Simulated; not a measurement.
Calculated with an electronic-structure code (gas phase, PBE0-D4/def2-TZVP geometries, no zero-point term in ΔE). CBS: MP2 limit from def2 TZ/QZ plus the TZ coupled-cluster correction, frozen cores. This one scheme is used for every species. DFT in def2-TZVPP. def2 core potentials past Kr. For Sn outer-core shells are correlated without core-valence functions, which leaves a few kJ/mol of doubt a bond. One conformer a species, not always the lowest.

`[AlH2][S][SnH3]` + `OCS` → `SC[O][SnH3]` + `[AlH2][SH]`  (ligand exchange at the Sn–S bond)

`[AlH2][S][SnH3]`:

Z-matrix (Å, degrees):
```
Sn
S 1 2.412
H 1 1.703 2 105.1
H 1 1.704 2 109.1 3 -119.4
H 1 1.704 2 109.1 3 119.4
Al 2 2.170 1 98.8 3 -179.7
H 6 1.579 2 118.1 1 180.0
H 6 1.586 2 118.5 1 -0.0
```

`OCS`:

Z-matrix (Å, degrees):
```
C
S 1 1.793
O 1 1.405 2 110.6
H 1 1.095 2 109.2 3 123.4
H 1 1.097 2 104.5 3 -120.8
H 2 1.343 1 96.4 3 -70.0
H 3 0.962 1 108.1 2 177.5
```

`SC[O][SnH3]`:

```xyz
10

S    -1.295    0.791   -1.282
C     0.275   -0.144   -1.323
O     0.559   -0.847   -0.173
Sn    0.335    0.041    1.595
H    -2.100   -0.281   -1.198
H     0.237   -0.840   -2.165
H     1.018    0.632   -1.552
H    -1.272   -0.131    2.125
H     1.410   -0.884    2.539
H     0.833    1.664    1.434
```

`[AlH2][SH]`:

Cartesian coordinates in Å:
```
Al -0.484 0.428 0.084
S 1.226 -0.792 0.672
H -1.125 1.333 1.207
H -0.995 0.356 -1.410
H 1.378 -1.325 -0.552
```

Problem. Is it downhill or uphill in electronic energy at CCSD(T)/CBS, and by how much? (Estimate.)

Solution. The calculation gave: Uphill: ΔE = +0.33 eV.

Problem. What do these levels give: PBE-D4, r2SCAN-D4, PBE0-D4, PBE, r2SCAN, MP2/def2-TZVPP, SCS-MP2/def2-TZVPP, CCSD/def2-TZVPP, CCSD(T)/def2-TZVPP, HF/CBS(def2), MP2/CBS(def2), CCSD/CBS(def2)? (Best estimate.)

Solution. Computed: PBE-D4 0.31, r2SCAN-D4 0.29, PBE0-D4 0.38, PBE 0.32, r2SCAN 0.30, MP2/def2-TZVPP 0.33, SCS-MP2/def2-TZVPP 0.30, CCSD/def2-TZVPP 0.33, CCSD(T)/def2-TZVPP 0.31, HF/CBS(def2) 0.39, MP2/CBS(def2) 0.36, CCSD/CBS(def2) 0.35 eV.

Largest T1 diagnostic among the species: 0.014.

In def2-TZVPP, CCSD(T) changes the Hartree–Fock value by −0.09 eV (the triples alone add −0.02 eV) and MP2 changes it by −0.07 eV. From PBE to PBE0 (25 % exact exchange), in def2-TZVPP and without D4, ΔE moves by +0.07 eV.

Wall-clock times of runs on species here (5 to 10 atoms): PBE-D4/def2-TZVPP single point (4 runs), 1.1 to 3.5 s each on 2 to 4 threads; PBE0-D4/def2-TZVPP single point (4 runs), 1.2 to 4.5 s each on 2 to 4 threads; r2SCAN-D4/def2-TZVPP single point (4 runs), 1.9 to 7.5 s each on 2 to 4 threads; PBE0-D4/def2-TZVP relaxation (4 runs), 9 to 62 s each on 2 to 4 threads; PBE0-D4/def2-TZVP vibrational analysis (3 runs), 32 s to 2.3 min each on 2 threads; CCSD(T)/def2-TZVPP single point (4 runs), 5.5 s to 2.9 min each on 2 to 4 threads. They ran on Arm Neoverse V1 or Intel Xeon Platinum 8488C (where recorded). Some hosts were shared, and the program was a development build.
